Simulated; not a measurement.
A set of 12 reactions (ligand exchange), with CCSD(T)/CBS values in kJ/mol:

| reaction | ΔE |
| --- | --- |
| `OB[SiH](O)F` + `N[SiH3]` → `OBN[SiH3]` + `O[SiH2]F` | -151.3 |
| `CS[SiH2]S` + HCl → `S[SiH2]Cl` + CH₃SH | -30.8 |
| `BCBCl` + `[NH2][AlH][Cl]` → `B[NH][AlH][Cl]` + `CBCl` | -106.5 |
| `CB(C)C[SiH3]` + `[AlH2][SeH]` → `[AlH2][Se][SiH3]` + `CB(C)C` | -52.2 |
| `B[SiH]([SiH3])Cl` + `OB(O)O` → `OB(O)O[SiH3]` + `B[SiH2]Cl` | -81.7 |
| `C[SiH2][GeH2][F]` + `O[SiH3]` → `[F][GeH2][O][SiH3]` + `C[SiH3]` | -43.5 |
| `[SiH3][Se]BCl` + `C[O][Ga]([OH])[SH]` → `C[O][Ga]([SH])[O][SiH3]` + `ClB[SeH]` | -40.6 |
| `[NH2][GeH2][NH][GeH2][NH2]` + `OBF` → `[NH2][GeH2][O]BF` + `[NH2][GeH2][NH2]` | -17.2 |
| `CC[O][Ti]([F])([F])[F]` + NH₃ → `[NH2][Ti]([F])([F])[F]` + `CCO` | 78.9 |
| `[F][GaH][CH2]S` + H–F → `[F][GaH][F]` + CH₃SH | -85.7 |
| `CN[SiH](N)[SiH3]` + `[OH][Al]([F])[SH]` → `[F][Al]([SH])[O][SiH3]` + `CN[SiH2]N` | -116.9 |
| `B[SiH](Cl)BN` + `CC(C)N` → `BNC(C)C` + `NB[SiH2]Cl` | -163.6 |

Isolated molecules relaxed with PBE0-D4/def2-TZVP; ΔE leaves out vibrations. CBS: MP2 limit from def2 TZ/QZ plus the TZ coupled-cluster correction, frozen cores. This one scheme is used for every species. DFT in def2-TZVPP. B3LYP here is the variant with VWN-RPA as its local correlation; programs differ in this. For Ga, Ge, Se, Ti outer-core shells are correlated without core-valence functions, which leaves a few kJ/mol of doubt a bond. Scalar relativity is left out up to krypton. One conformer a species, not always the lowest. Close contacts that the SMILES don't draw, and that count in the energies: H···Al 1.99 Å in `B[NH][AlH][Cl]`; S···Ga 2.77 Å in `[F][GaH][CH2]S`.

**Question.** Give the mean, mean absolute and largest difference (level minus CCSD(T)/CBS, kJ/mol) for: PBE-D4, ωB97X-V, PBE, PBE0, B3LYP, HF/def2-TZVPP, MP2/def2-TZVPP, SCS-MP2/def2-TZVPP, CCSD/def2-TZVPP, CCSD(T)/def2-TZVPP, HF/def2-QZVPP, MP2/def2-QZVPP, HF/CBS(def2), CCSD/CBS(def2). (Best estimate.)

**Answer.** Computed: 
| level | mean | mean absolute | largest |
| --- | --- | --- | --- |
| PBE-D4 | 9.2 | 10.2 | 30.8 |
| ωB97X-V | -1.6 | 3.6 | -17.7 |
| PBE | 7.1 | 10.4 | 27.7 |
| PBE0 | 3.5 | 7.6 | 18.4 |
| B3LYP | -4.4 | 5.6 | -23.0 |
| HF/def2-TZVPP | -16.2 | 18.5 | -42.9 |
| MP2/def2-TZVPP | -2.9 | 4.6 | -9.3 |
| SCS-MP2/def2-TZVPP | -6.2 | 7.6 | -15.0 |
| CCSD/def2-TZVPP | -3.4 | 4.5 | -12.3 |
| CCSD(T)/def2-TZVPP | -1.3 | 2.7 | -7.8 |
| HF/def2-QZVPP | -17.5 | 19.8 | -46.2 |
| MP2/def2-QZVPP | -2.6 | 4.1 | -8.1 |
| HF/CBS(def2) | -17.7 | 20.0 | -46.7 |
| CCSD/CBS(def2) | -2.0 | 2.7 | -5.1 |

The largest T1 diagnostic in the set is 0.024, for `[NH2][Ti]([F])([F])[F]` (customary mark 0.02).

CCSD(T)/CBS is a level of theory with its own doubt, and the functionals carry their triple-zeta basis error, so these figures describe this set and don't rank the functionals.

Wall times of runs on species here (2 to 16 atoms): PBE-D4/def2-TZVPP single point (47 runs), 0.2 to 9.5 s each on 2 to 4 threads, plus one NVIDIA H100 GPU for 4 of the runs; wB97X-V/def2-TZVPP single point (47 runs), 0.4 to 13 s each on 2 to 4 threads, plus one NVIDIA H100 GPU for 4 of the runs; PBE0-D4/def2-TZVP relaxation (47 runs), 0.65 s to 2.3 min each on 2 to 4 threads, plus one NVIDIA H100 GPU for 5 of the runs; PBE0-D4/def2-TZVP vibrational analysis (41 runs), 1.2 s to 5.3 min each on 2 to 4 threads, plus one NVIDIA H100 GPU for one of the runs. They ran on various AMD EPYC, Arm Neoverse and Intel Xeon processors (where recorded). Some hosts and some GPUs were shared, so the times are rough. The program was a development build.
